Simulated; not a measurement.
Born–Oppenheimer molecular dynamics of C₂H₆AlBSi (11 atoms, charge 0, multiplicity 1). It starts from a relaxed structure.

These are results of RKS PBE/STO-3G, not measurements.

```json
{
 "ensemble": "NVT, Nosé–Hoover chain",
 "time step": "3 fs",
 "steps asked": "40",
 "set temperature": "400 K",
 "thermostat": "time constant 300 fs, chain length 1",
 "seed": "522965"
}
```

First frame:

```xyz
11
Properties=species:S:1:pos:R:3
B 0.093 -0.018 2.054
C 0.202 -1.385 1.474
C 0.214 -2.036 0.291
Al 0.021 -0.231 -0.114
Si -0.192 1.211 -1.869
H -0.940 0.341 2.490
H 1.071 0.537 2.404
H 0.311 -3.113 0.084
H -1.402 2.010 -1.733
H 0.945 2.120 -1.919
H -0.259 0.507 -3.142
```

**Question.** What does the run give?

**Answer.** All steps were run.

```yaml
steps_done: 40
time_covered: 120 fs
mean_temperature_over_the_second_half: 38652 K
spread_of_the_potential_energy_over_the_second_half: 256.4 meV per atom
mean_potential_energy_of_the_second_half_above_the_start: 1563.6 meV per atom
```

The conserved energy changed by up to 21000 meV per atom, so the integration failed: the time step of 3 fs is too long for the fastest motions that this run met, and the later frames carry no physical meaning.

**Question.** What happens to the structure?

**Answer.** Parted: B1–H6 1.18 → 22.05 Å, B1–H7 1.18 → 42.05 Å, C2–Al4 1.97 → 2.84 Å, C3–H8 1.10 → 2.49 Å. Joined: B1–C3 2.68 → 1.55 Å. It ends as C2H3AlBSi + H + H + H. Pairs count as bonded within 1.25 times the sum of covalent radii (0.12 Å more for H–H). Another seed would give other details.

**Question.** How do temperature and energy run in time?

**Answer.** 
| time (fs) | T (K) | potential energy less start (eV) | conserved less start (meV/atom) |
| --- | --- | --- | --- |
| 0 | 400 | 0.000 | 0.00 |
| 3 | 266 | 0.355 | 18.15 |
| 6 | 292 | 0.236 | 10.00 |
| 9 | 196 | 0.454 | 19.73 |
| 12 | 245 | 0.383 | 18.40 |
| 15 | 288 | 0.358 | 20.66 |
| 18 | 274 | 0.609 | 42.01 |
| 21 | 348 | 0.682 | 56.44 |
| 24 | 348 | 0.617 | 50.54 |
| 27 | 231 | 0.697 | 45.43 |
| 30 | 320 | 0.720 | 56.91 |
| 33 | 320 | 0.796 | 63.83 |
| 36 | 316 | 0.727 | 57.07 |
| 39 | 339 | 0.930 | 77.93 |
| 42 | 560 | 1.349 | 139.38 |
| 45 | 329 | 1.750 | 151.41 |
| 48 | 775 | 0.516 | 86.31 |
| 51 | 3447 | 3.349 | 626.43 |
| 54 | 16371 | 7.118 | 2338.55 |
| 57 | 15039 | 9.448 | 2424.31 |
| 60 | 13863 | 10.656 | 2434.52 |
| 63 | 15214 | 8.287 | 2397.83 |
| 66 | 44101 | 19.714 | 6599.44 |
| 69 | 165604 | 17.028 | 19969.00 |
| 72 | 143253 | 19.989 | 20059.50 |
| 75 | 118513 | 16.937 | 20003.52 |
| 78 | 91278 | 16.608 | 20010.64 |
| 81 | 66085 | 17.829 | 20014.29 |
| 84 | 46207 | 18.902 | 20025.10 |
| 87 | 31913 | 19.109 | 20027.85 |
| 90 | 22167 | 18.485 | 20021.04 |
| 93 | 15460 | 17.820 | 20024.92 |
| 96 | 10611 | 17.480 | 20026.98 |
| 99 | 7440 | 16.891 | 20021.28 |
| 102 | 5291 | 16.712 | 20050.58 |
| 105 | 3890 | 16.750 | 20104.16 |
| 108 | 2962 | 16.116 | 20097.24 |
| 111 | 2225 | 16.871 | 20200.86 |
| 114 | 3467 | 18.863 | 20642.46 |
| 117 | 1315 | 20.087 | 20627.38 |
| 120 | 839 | 20.066 | 20621.95 |

The run took 69 s on 1 thread of Arm Neoverse V1 (shared host), peak memory 0.082 GiB.
